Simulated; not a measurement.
Reactions of Cl2GeH4Si, SMILES `Cl[SiH2][GeH2][Cl]`.

Calculated with an electronic-structure code (gas phase, PBE0-D4/def2-TZVP geometries, no zero-point term in ΔE). CBS: MP2 limit from def2 TZ/QZ plus the TZ coupled-cluster correction, frozen cores. This one scheme is used for every species. DFT in def2-TZVPP. For Ge, Se outer-core shells are correlated without core-valence functions, which leaves a few kJ/mol of doubt a bond. Scalar relativity is left out up to krypton. Each species was taken in one conformer, which may not be the lowest.

```
                                                                       reaction  r2SCAN-D4 (kJ/mol)  PBE0-D4 (kJ/mol)  HF/CBS(def2) (kJ/mol)
                     `Cl[SiH2][GeH2][Cl]` + HCl → `[Cl][GeH2][Cl]` + `[SiH3]Cl`                 -60               -54                    -86
                   `Cl[SiH2][GeH2][Cl]` + CH₃OH → `C[O][GeH2][Cl]` + `[SiH3]Cl`                 -14                -3                    -36
`Cl[SiH2][GeH2][Cl]` + `N[Si](F)(F)Cl` → `F[Si](F)(Cl)N[SiH2]Cl` + `[Cl][GeH3]`                 -51               -45                    -69
    `Cl[SiH2][GeH2][Cl]` + `C[SiH](N)Cl` → `C[SiH](Cl)N[SiH2]Cl` + `[Cl][GeH3]`                 -54               -49                    -70
                      `Cl[SiH2][GeH2][Cl]` + `SS` → `SS[SiH2]Cl` + `[Cl][GeH3]`                 -51               -48                    -52
      `Cl[SiH2][GeH2][Cl]` + `[Cl][GeH3]` → `[Cl][GeH2][GeH2][Cl]` + `[SiH3]Cl`                 -14               -13                    -18
                   `Cl[SiH2][GeH2][Cl]` + H₂Se → `[Cl][GeH2][SeH]` + `[SiH3]Cl`                 -41               -38                    -58
                `Cl[SiH2][GeH2][Cl]` + `C=C=N` → `C=C=N[SiH2]Cl` + `[Cl][GeH3]`                 -58               -50                    -81
    `Cl[SiH2][GeH2][Cl]` + `CN[SiH2]Cl` → `CN([SiH2]Cl)[SiH2]Cl` + `[Cl][GeH3]`                 -50               -44                    -61
               `Cl[SiH2][GeH2][Cl]` + `B[SeH]` → `B[Se][SiH2]Cl` + `[Cl][GeH3]`                 -43               -41                    -51
```

(1) Give the CCSD(T)/CBS values in the same order. (Best estimate.)

Largest T1 diagnostic: 0.015, for `C=C=N`.

Answers

(1) The program gave: -58, -15, -55, -58, -52, -16, -43, -59, -56, -46 kJ/mol.

Wall-clock times of runs on species here (2 to 13 atoms): PBE0-D4/def2-TZVPP single point (22 runs), 0.2 to 8.5 s each on 2 to 4 threads, plus one NVIDIA H100 GPU for 3 of the runs; r2SCAN-D4/def2-TZVPP single point (22 runs), 0.6 to 8 s each on 2 to 4 threads, plus one NVIDIA H100 GPU for 3 of the runs; PBE0-D4/def2-TZVP relaxation (22 runs), 0.65 s to 1.7 min each on 2 to 4 threads, plus one NVIDIA H100 GPU for 4 of the runs; PBE0-D4/def2-TZVP vibrational analysis (17 runs), 1.5 s to 3.3 min each on 2 to 4 threads, plus one NVIDIA H100 GPU for 2 of the runs. They ran on various AMD EPYC, Arm Neoverse and Intel Xeon processors (where recorded). Some hosts and some GPUs were shared with other jobs. The program was a development build.
